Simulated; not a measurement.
All-electron atom: Pu17+ in [Xe] 4f14 5d9.

All-electron calculation, non-relativistic Kohn-Sham, TPSS, spin-polarised, spherical densities, point nucleus; open shells are filled with parallel spins first (spin-orbit coupling, left out, can overturn this in heavy ions); meta-GGA in the generalised Kohn-Sham scheme; relativity is left out, which matters for an element this heavy. Program: a radial shooting solver on a logarithmic mesh with Libxc functionals.

Energy parts (hartree):
part                       energy
total                 -26928.1839
kinetic                26923.4865
electron-nucleus      -62954.1658
Hartree                 9540.5884
exchange-correlation    -438.0929

Orbitals (lengths in bohr, moments of r in powers of bohr):
| orbital | occ. | eigenvalue (hartree) | <r^4> | <r^2> |
|---|---|---|---|---|
| 1s up | 1 | -3874.337 | 3.003e-07 | 0.0003454 |
| 1s down | 1 | -3874.337 | 3.003e-07 | 0.0003454 |
| 2s up | 1 | -684.5950 | 0.00004684 | 0.005296 |
| 2s down | 1 | -684.5847 | 0.00004684 | 0.005296 |
| 2p up | 3 | -663.0377 | 0.00002902 | 0.003888 |
| 2p down | 3 | -663.0300 | 0.00002902 | 0.003888 |
| 3s up | 1 | -182.5820 | 0.001495 | 0.03179 |
| 3s down | 1 | -182.5784 | 0.001495 | 0.03179 |
| 3p up | 3 | -172.0279 | 0.001295 | 0.02898 |
| 3p down | 3 | -172.0241 | 0.001295 | 0.02898 |
| 3d up | 5 | -152.3859 | 0.0008230 | 0.02188 |
| 3d down | 5 | -152.3787 | 0.0008230 | 0.02188 |
| 4s up | 1 | -55.25840 | 0.02822 | 0.1413 |
| 4s down | 1 | -55.25383 | 0.02821 | 0.1413 |
| 4p up | 3 | -50.34168 | 0.02888 | 0.1415 |
| 4p down | 3 | -50.33588 | 0.02887 | 0.1414 |
| 4d up | 5 | -41.19508 | 0.02960 | 0.1395 |
| 4d down | 5 | -41.18649 | 0.02958 | 0.1395 |
| 4f up | 7 | -28.53433 | 0.02887 | 0.1290 |
| 4f down | 7 | -28.52442 | 0.02882 | 0.1289 |
| 5s up | 1 | -20.68116 | 0.4324 | 0.5622 |
| 5s down | 1 | -20.63390 | 0.4324 | 0.5621 |
| 5p up | 3 | -18.69143 | 0.4983 | 0.6003 |
| 5p down | 3 | -18.64394 | 0.4987 | 0.6004 |
| 5d up | 5 | -15.14608 | 0.6840 | 0.6945 |
| 5d down | 4 | -15.09936 | 0.6858 | 0.6952 |

The highest occupied level is 5d down at -410.87 eV. Virial ratio -V/T = 2.00017. The density falls to 0.001 e/bohr^3 at r = 1.87 bohr. The electron density at the nucleus is 6e+05 e/bohr^3. The spin density at the nucleus is -0.9397 e/bohr^3 (1s -0.0065, 2s -0.4409, 3s -0.3483, 4s 0.4570, 5s -0.6010). Summed over all electrons, <r^2> = 15.80 bohr^2, which gives a Langevin (diamagnetic) susceptibility term of -12.5 x 10^-6 cm^3/mol. For comparison, the ionisation energy in NIST's Atomic Spectra Database is 416 eV (theoretical). In exact Kohn-Sham theory the highest level is minus the ionisation energy; the functional's error, spin-orbit coupling or QED terms that a run lacks, the filling of open shells and the uncertainty of a tabulated value can all part the two. Spin moment in Bohr magnetons: 1.

Timing: the run behind this took 0.21 s of wall time on one thread (processor not recorded).
